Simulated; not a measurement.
Reactions of C₂H₈SSi₂ (`[SiH3]C[SiH2]C=S`).

Computed with an electronic-structure code on PBE0-D4/def2-TZVP structures; ΔE is electronic, products minus reactants. CCSD(T)/CBS is the MP2 limit (def2-TZVPP, def2-QZVPP) plus CCSD(T) − MP2 in def2-TZVPP, frozen cores. This one scheme is used for every species, atoms too. Functionals use def2-TZVPP. Open shells (•) are unrestricted, without spin–orbit coupling. Spin–orbit coupling would lower the free atoms: a little for C, S, Si. Elements past krypton have def2 core potentials. For I outer-core shells are correlated without core-valence functions, so the limit isn't a true one: a few kJ/mol of doubt a bond, and 10 to 20 or more in all where bonds break to atoms. Each species was taken in one conformer, which may not be the lowest.

```csv
reaction,ωB97X-V (eV),B2PLYP (eV),ωB97M-V (eV),HF/CBS(def2) (eV)
`[SiH3]C[SiH2]C=S` + CH₃OH → `CO[SiH2]C[SiH3]` + `C=S`,-0.96,-1.01,-0.95,-1.20
`[SiH3]C[SiH2]C=S` + H₂S → `S=C[SiH2]S` + `C[SiH3]`,-0.53,-0.60,-0.52,-0.64
`[SiH3]C[SiH2]C=S` → `SC1[SiH2]C[SiH2]1`,-0.68,-0.47,-0.64,-0.40
`[SiH3]C[SiH2]C=S` + H–F → `F[SiH2]C[SiH3]` + `C=S`,-1.41,-1.47,-1.39,-1.75
`[SiH3]C[SiH2]C=S` + HI → `[SiH3]C[SiH2]I` + `C=S`,-0.88,-0.91,-0.87,-1.04
`[SiH3]C[SiH2]C=S` + `C=[CH][AlH2]` → `[AlH2][SiH2]C[SiH3]` + `C=CC=S`,-0.09,-0.07,-0.02,0.13
`[SiH3]C[SiH2]C=S` → 2 C• + 8 H• + S• + 2 Si•,45.85,44.97,45.78,33.94
`[SiH3]C[SiH2]C=S` + `C[SiH2]O` → `O[SiH2]CC[SiH3]` + `[SiH3]C=S`,0.73,0.74,0.76,0.73
`[SiH3]C[SiH2]C=S` + `F[SiH2]F` → `F[SiH2]C=S` + `F[SiH2]C[SiH3]`,0.16,0.14,0.17,0.11
`[SiH3]C[SiH2]C=S` + H₂O → `O[SiH2]C=S` + `C[SiH3]`,-0.96,-1.05,-0.95,-1.19
```

Give the CCSD(T)/CBS values in the same order. (Estimate.)

The program gave: -0.94, -0.53, -0.55, -1.34, -0.93, -0.07, 45.66, 0.76, 0.18, -0.90 eV.

Largest T1 diagnostic: 0.016, for `C=S`.

Wall-clock times of runs on species here (2 to 15 atoms): PBE0-D4/def2-TZVPP single point (22 runs), 0.15 to 5.5 s each on 2 to 4 threads, plus one NVIDIA H100 GPU for 2 of the runs; PBE0-D4/def2-TZVP vibrational analysis (18 runs), 0.8 s to 4.1 min each on 2 to 4 threads, plus one NVIDIA H100 GPU for one of the runs. They ran on various AMD EPYC and Arm Neoverse processors (where recorded). Some hosts and some GPUs were shared, and the program was a development build.
